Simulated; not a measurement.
Cl4Fe (SMILES [Cl][Fe-]([Cl])([Cl])[Cl]), charge -1, sextet, geometry from GFN2-xTB (such geometries of metal compounds can be far from the true shape) (a gas-phase anion, which may not be bound at this level); PBE/STO-3G.

This input is right and runs as meant.

Here is a job for the program.
Input:
```yaml
crystal:
  periodic: [false, false, false]
  atoms:
    - {symbol: Fe, position_ang: [-0.00000000, -0.00000000, -0.00000000]}
    - {symbol: Cl, position_ang: [1.71855113, -0.56358205, -1.20848796]}
    - {symbol: Cl, position_ang: [0.65566275, 0.46239914, 2.02182572]}
    - {symbol: Cl, position_ang: [-0.95592471, 1.74942799, -0.87016982]}
    - {symbol: Cl, position_ang: [-1.41828916, -1.64824508, 0.05683206]}
basis:
  gaussian:
    orbitals: STO-3G
hamiltonian:
  xc: pbe
total_charge: -1
magnetization: {spin_polarized: true, initial_magnetization: 5}
```

It converges to -3070.04289 Eh.

Edit:
Input:
```diff
   gaussian:
-    orbitals: STO-3G
+  orbitals: STO-3G
 hamiltonian:
```

### Question
What happens when this is run?

### Answer
The block under gaussian lost its indent. The program stops before any SCF cycle: `Error: YAML parse error: error: line 10 column 11: 'gaussian:' is empty; name the basis at 'orbitals', or remove the key`.

Edit:
```diff
 total_charge: -1
-magnetization: {spin_polarized: true, initial_magnetization: 5}
+magnetization: {spin_polarized: true, initial_magnetization: 7}
```

### Question
What does the program do after this edit?

### Answer
7 unpaired electrons were typed, another state of the same parity. The run ends without an error, but with the wrong result: -3069.74102 Eh against -3070.04289 Eh for the correct input (189.4 kcal/mol). Signs: <S^2> 15.75 in place of 8.75.

Edit:
```diff
   xc: pbe
-total_charge: -1
 magnetization: {spin_polarized: true, initial_magnetization: 5}
```

### Question
Predict the outcome of the edited job.

### Answer
The total_charge line was left out, so the charge is taken as 0. The program stops before any SCF cycle: `Error: a molecule whose nuclei and cores have a total charge of 94 cannot have a net charge of 0 together with 5 unpaired electrons`.
